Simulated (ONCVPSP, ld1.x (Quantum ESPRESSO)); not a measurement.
# Hardness and transferability of assorted potentials

Generated with ld1.x 7.5 (TM, RRKJ, ultrasoft, PAW), atompaw 4.2 or ONCVPSP 4.0.1. The cutoff is in Ry: for ld1.x and atompaw files where the sum of valence levels is converged to 10 mRy in a Bessel basis, for ONCV files where the hardest occupied wave has 1 mHa per electron of residual kinetic energy. The error is the largest all-electron minus pseudo excitation energy over each file’s own four to seven test configurations (ionisations up to +4, promotions, holes and added fractions of an electron), all of which were solved. The labels leave out finer settings (local radius, basis sizes, second energies), which also bear on the numbers. Spin-polarised tests are not counted. The rows are a selection from randomly drawn settings: files with unsolved tests, undetermined cutoffs or missed reference levels are left out.

A true bound ghost makes a file unfit for plane-wave use even where its test errors are small: the radial tests pick states by their node count and pass the ghost by.

```csv
element,potential,cutoff (Ry),largest error (meV),bound ghosts
Li,"ONCV, PBEsol, non-relativistic, rc 1.35/1.25/1.25 (spd), local smoothed, core correction no, reference 1s2 2s1, qcut 8.4/5.9/7.9, projectors 3/2/2",54,+1554,none
F,"ONCV, PBE, scalar-relativistic, rc 0.60/1.15/1.00 (spd), local smoothed, core correction yes, reference 2s2 2p5, qcut 13.1/12.2/9.3, projectors 1/2/1",112,+397,none
Cu,"PAW, PBE, scalar-relativistic, rc 2.40/2.20/1.15/1.80 (spdf), local smoothed, core correction yes, reference 3d10 4s0 4p1",110,-81,none
Ge,"ONCV, PBE, scalar-relativistic, rc 1.75/1.15/0.85 (spd), local d, core correction no, reference 3p6 3d10 4s2 4p2, qcut 2.9/14.3/22.6, projectors 3/2/0",336,-0.6,s
W,"PAW, LDA (PZ), scalar-relativistic, rc 3.00/2.20/2.80 (spd), local smoothed, core correction yes, reference 5p6 5d4 6s1 6p1",25,-9.3,none
Ra,"TM semilocal, PBE, scalar-relativistic, rc 4.20/4.20/3.35 (spd), local s, core correction no, reference 6d0 7s2 7p0",6,+187,none
```

Problem. Fill in the row for Pb: ultrasoft, LDA (PZ), scalar-relativistic, rc 2.10/2.85 (sp), local smoothed, core correction no, reference 6s2 6p2.

Solution. cutoff 8 Ry, largest error +251 meV, bound ghosts: none.

Timing: 7 timed runs behind this took 1.6 to 7.7 s of wall time each (median 2 s), on one thread (processor not recorded).
